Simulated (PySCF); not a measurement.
## Exact mass, isotope pattern and composition

Species: `FC(F)(F)Br`.

All values are calculated from tables of isotopes.

(1) Find the molar and monoisotopic masses of CBrF3.

(2) Give the isotope pattern of the molecular ion M+•, merging species of the same nominal mass.

(3) Protons, neutrons, electrons, and exact less nominal mass of the monoisotopic species?

(4) Which singly substituted isotopologues are there?

(5) What share of all molecules is the monoisotopic species?

(6) How many rings plus π bonds does the formula give with the usual valences, and does the nitrogen rule hold?

Answers

(1) For CBrF3, with standard atomic weights, 3 × 18.998 + 1 × 12.011 + 1 × 79.904 = 148.909 g/mol. From the most abundant isotopes (19F, 12C, 79Br), 3 × 18.998403 + 1 × 12.000000 + 1 × 78.918337 = 147.9135 u.

(2) 
```json
{"nominal mass": "148", "m/z (centroid)": "147.9130", "relative intensity": "100.0"}
{"nominal mass": "149", "m/z (centroid)": "148.9164", "relative intensity": "1.1"}
{"nominal mass": "150", "m/z (centroid)": "149.9110", "relative intensity": "97.3"}
{"nominal mass": "151", "m/z (centroid)": "150.9143", "relative intensity": "1.1"}
```

Lines under 0.1 % of the tallest are left out. One electron mass, 0.00055 u, is taken off.

(3) 68 protons, 80 neutrons and 68 electrons; 147.9135 − 148 = -0.0865 u.

(4) Intensity in % of the monoisotopic species:

```
isotope  mass shift (u)       m/z  intensity (%)
    13C        +1.00335  148.9164           1.08
   81Br        +1.99795  149.9110          97.28
```

Species under 0.02 % are left out.

(5) 1^3 × 0.9893 × 0.5069 = 50.15 %.

(6) (2 × 1 + 2 + 0 − 4)/2 = 0; the structure has 0 rings and 0 π bonds. The nominal mass 148 is even, with 0 nitrogens, as the rule says.

The PBE0-D3(BJ)/def2-SVP geometry optimisation behind this (5 atoms in its input) took 11 s (wall time) on one thread of Arm Neoverse V1, with a peak memory of 0.36 GiB. The host was shared with other jobs, which can slow a run.
